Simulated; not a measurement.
Correlation energies from several functionals, in hartree. Species: Mt4+ [Rn] 5f14 6d5; Cr [Ar] 3d5 4s1; Ir4+ [Xe] 4f14 5d5; Cu [Ar] 3d10 4s1. Calculated with a radial shooting solver on a logarithmic mesh with Libxc functionals: non-relativistic Kohn-Sham, exchange-only B88, spin-polarised, spherical densities, point nucleus. Every spin shell is full or empty, so the densities are truly spherical. Functionals are evaluated on that one density, not self-consistently.

[
 {"functional": "PW92", "Mt4+": "-11.599", "Cr": "-1.9348", "Ir4+": "-7.7143", "Cu": "-2.5412"},
 {"functional": "Wigner", "Mt4+": "-5.6416", "Cr": "-1.1070", "Ir4+": "-3.8757", "Cu": "-1.5119"},
 {"functional": "Chachiyo", "Mt4+": "-11.483", "Cr": "-1.8982", "Ir4+": "-7.6264", "Cu": "-2.5012"},
 {"functional": "PBE", "Mt4+": "-7.0129", "Cr": "-0.98104", "Ir4+": "-4.5021", "Cu": "-1.3387"},
 {"functional": "PBEsol", "Mt4+": "-7.7918", "Cr": "-1.1334", "Ir4+": "-5.0426", "Cu": "-1.5364"},
 {"functional": "P86", "Mt4+": "-7.8320", "Cr": "-1.1147", "Ir4+": "-5.0547", "Cu": "-1.5224"},
 {"functional": "AM05", "Mt4+": "-11.011", "Cr": "-1.7730", "Ir4+": "-7.2705", "Cu": "-2.3380"},
 {"functional": "OP (B88)", "Mt4+": "-5.8265", "Cr": "-0.96553", "Ir4+": "-3.9038", "Cu": "-1.3164"},
 {"functional": "TPSS", "Mt4+": "-7.0053", "Cr": "-0.98099", "Ir4+": "-4.4983", "Cu": "-1.3413"},
 {"functional": "revTPSS", "Mt4+": "-7.0491", "Cr": "-0.99982", "Ir4+": "-4.5331", "Cu": "-1.3642"},
 {"functional": "SCAN", "Mt4+": "-7.0533", "Cr": "-0.99033", "Ir4+": "-4.5294", "Cu": "-1.3630"},
 {"functional": "r2SCAN", "Mt4+": "-7.0515", "Cr": "-0.99925", "Ir4+": "-4.5442", "Cu": "-1.3705"},
 {"functional": "B95", "Mt4+": "-8.8021", "Cr": "-1.1519", "Ir4+": "-5.6024", "Cu": "-1.5965"},
 {"functional": "Tao-Mo", "Mt4+": "-6.8906", "Cr": "-0.92167", "Ir4+": "-4.3993", "Cu": "-1.2751"}
]

Cost: 4 timed runs behind this took 0.15 to 0.3 s of wall time each, on one thread (processor not recorded).
